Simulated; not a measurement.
Ionisation ladder of gallium, from Ga I to Ga XXII. Each ion is in the ground configuration listed by NIST, and IE = E(next ion) - E(this ion). All-electron calculation, non-relativistic Kohn-Sham, PBE, spin-polarised, spherical densities, point nucleus; open shells are filled with parallel spins first. Program: a radial shooting solver on a logarithmic mesh with Libxc functionals.

Ga I: configuration [Ar] 3d10 4s2 4p1; E (hartree) -1924.57049; IE, Delta-SCF (eV) 5.906; <r> HOMO (bohr) 3.38; IE, NIST (eV) 5.999; kind exp.; error (eV) -0.093
Ga II: configuration [Ar] 3d10 4s2; E (hartree) -1924.35344; IE, Delta-SCF (eV) 20.427; <r> HOMO (bohr) 2.25; IE, NIST (eV) 20.515; kind exp.; error (eV) -0.089
Ga III: configuration [Ar] 3d10 4s1; E (hartree) -1923.60278; IE, Delta-SCF (eV) 31.089; <r> HOMO (bohr) 2.10; IE, NIST (eV) 30.726; kind exp.; error (eV) +0.363
Ga IV: configuration [Ar] 3d10; E (hartree) -1922.46029; IE, Delta-SCF (eV) 63.984; <r> HOMO (bohr) 0.784; IE, NIST (eV) 63.24; kind exp.; error (eV) +0.743
Ga V: configuration [Ar] 3d9; E (hartree) -1920.10891; IE, Delta-SCF (eV) 87.807; <r> HOMO (bohr) 0.743; IE, NIST (eV) 86.0; kind semi-emp.; error (eV) +1.797
Ga VI: configuration [Ar] 3d8; E (hartree) -1916.88208; IE, Delta-SCF (eV) 113.75; <r> HOMO (bohr) 0.710; IE, NIST (eV) 113; kind theory; error (eV) +1.1
Ga VII: configuration [Ar] 3d7; E (hartree) -1912.70178; IE, Delta-SCF (eV) 141.59; <r> HOMO (bohr) 0.681; IE, NIST (eV) 141; kind theory; error (eV) +0.8
Ga VIII: configuration [Ar] 3d6; E (hartree) -1907.49845; IE, Delta-SCF (eV) 171.13; <r> HOMO (bohr) 0.656; IE, NIST (eV) 170; kind theory; error (eV) +1.2
Ga IX: configuration [Ar] 3d5; E (hartree) -1901.20952; IE, Delta-SCF (eV) 212.11; <r> HOMO (bohr) 0.622; IE, NIST (eV) 211; kind theory; error (eV) +1.1
Ga X: configuration [Ar] 3d4; E (hartree) -1893.41466; IE, Delta-SCF (eV) 246.35; <r> HOMO (bohr) 0.602; IE, NIST (eV) 244; kind theory; error (eV) +2.3
Ga XI: configuration [Ar] 3d3; E (hartree) -1884.36150; IE, Delta-SCF (eV) 282.14; <r> HOMO (bohr) 0.584; IE, NIST (eV) 280; kind theory; error (eV) +2.1
Ga XII: configuration [Ar] 3d2; E (hartree) -1873.99288; IE, Delta-SCF (eV) 319.40; <r> HOMO (bohr) 0.568; IE, NIST (eV) 319; kind theory; error (eV) +0.4
Ga XIII: configuration [Ar] 3d1; E (hartree) -1862.25515; IE, Delta-SCF (eV) 358.01; <r> HOMO (bohr) 0.553; IE, NIST (eV) 356; kind theory; error (eV) +2.0
Ga XIV: configuration [Ar]; E (hartree) -1849.09868; IE, Delta-SCF (eV) 471.31; <r> HOMO (bohr) 0.579; IE, NIST (eV) 471; kind semi-emp.; error (eV) +0.1
Ga XV: configuration [Ne] 3s2 3p5; E (hartree) -1831.77838; IE, Delta-SCF (eV) 508.51; <r> HOMO (bohr) 0.571; IE, NIST (eV) 508.8; kind semi-emp.; error (eV) -0.3
Ga XVI: configuration [Ne] 3s2 3p4; E (hartree) -1813.09107; IE, Delta-SCF (eV) 545.63; <r> HOMO (bohr) 0.563; IE, NIST (eV) 548; kind semi-emp.; error (eV) -2.7
Ga XVII: configuration [Ne] 3s2 3p3; E (hartree) -1793.03968; IE, Delta-SCF (eV) 595.80; <r> HOMO (bohr) 0.553; IE, NIST (eV) 600; kind semi-emp.; error (eV) -4.0
Ga XVIII: configuration [Ne] 3s2 3p2; E (hartree) -1771.14458; IE, Delta-SCF (eV) 635.69; <r> HOMO (bohr) 0.545; IE, NIST (eV) 640; kind semi-emp.; error (eV) -4.3
Ga XIX: configuration [Ne] 3s2 3p1; E (hartree) -1747.78322; IE, Delta-SCF (eV) 675.39; <r> HOMO (bohr) 0.538; IE, NIST (eV) 677; kind semi-emp.; error (eV) -1.6
Ga XX: configuration [Ne] 3s2; E (hartree) -1722.96296; IE, Delta-SCF (eV) 756.77; <r> HOMO (bohr) 0.546; IE, NIST (eV) 766; kind semi-emp.; error (eV) -8.9
Ga XXI: configuration [Ne] 3s1; E (hartree) -1695.15234; IE, Delta-SCF (eV) 800.80; <r> HOMO (bohr) 0.540; IE, NIST (eV) 807.31; kind semi-emp.; error (eV) -6.5
Ga XXII: configuration [Ne]; E (hartree) -1665.72344; IE, Delta-SCF (eV) 2008.4; <r> HOMO (bohr) 0.188; IE, NIST (eV) 2010; kind semi-emp.; error (eV) -1.6

Reference values: NIST Atomic Spectra Database (exp. = measured, semi-emp. = semi-empirical, theory = theoretical value adopted there). Errors are taken from the NIST values before rounding. The ionisation energy per charge of the ion left behind rises most, in proportion, at Ga XXII ([Ne]), from 38.133 to 91.291 eV. Against the entries that are not theoretical the mean signed error is -0.1 % and the largest +2.1 %. Relativity is left out here; it binds the outer s electron of Ga20+ more strongly by about 5.8 eV or 0.72 % (one-electron estimate). Open shells are spherical and high-spin; term and fine-structure splittings are not resolved.

Timing: 23 timed runs behind this took 0.06 to 0.17 s of wall time each (median 0.09 s), on one thread (processor not recorded).
